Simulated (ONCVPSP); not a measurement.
# PBE ONCV dataset for Pr (Z = 59), scalar-relativistic all-electron reference.

- Element: Pr (Z = 59)
- Generator: ONCVPSP 4.0.1
- Type: optimised norm-conserving Vanderbilt (ONCV)
- Functional: PBE
- Relativity: scalar-relativistic
- Frozen core: [Kr] 4d10
- Valence charge: 13
- Reference configuration: 4f3 5s2 5p6 5d0.5 6s1.5
- Partial waves: 5s+6s: rc 2.15 bohr, ncon 4, nbas 9, qcut 7.3 1/bohr, 3 projectors, debl 0.5 Ha; 5p: rc 2.50 bohr, ncon 4, nbas 7, qcut 6.5 1/bohr, 3 projectors, debl 3.4 Ha; 5d: rc 3.75 bohr, ncon 3, nbas 8, qcut 5 1/bohr, 2 projectors, debl 1.9 Ha; 4f: rc 1.15 bohr, ncon 4, nbas 9, qcut 12.6 1/bohr, 2 projectors, debl 3.4 Ha
- Local potential: polynomial inside 0.85 bohr (lpopt 5, dvloc0 0 Ha)
- Core correction: Teter function, fcfact 5, rcfact 1.3

All-electron outer shells of the reference configuration (PBE, scalar-relativistic, ld1.x):

```tsv
shell	level (eV)	outermost node (bohr)	outermost maximum (bohr)
4d	-109.92	0.30	0.64
5s	-38.37	0.74	1.35
5p	-20.86	0.79	1.54
6s	-3.23	1.82	3.90
5d	-1.66	0.91	2.30
4f	-0.66	–	0.69
```

Q: Does this generation succeed?

A: No. ONCVPSP 4.0.1 stopped with "sratom123: lschfb convergence ERROR n,l,iter= 4 3 4": the all-electron bound-state solver failed for one shell.

Timing: the ONCVPSP run behind this lasted 0.07 s of wall time on one thread (processor not recorded).
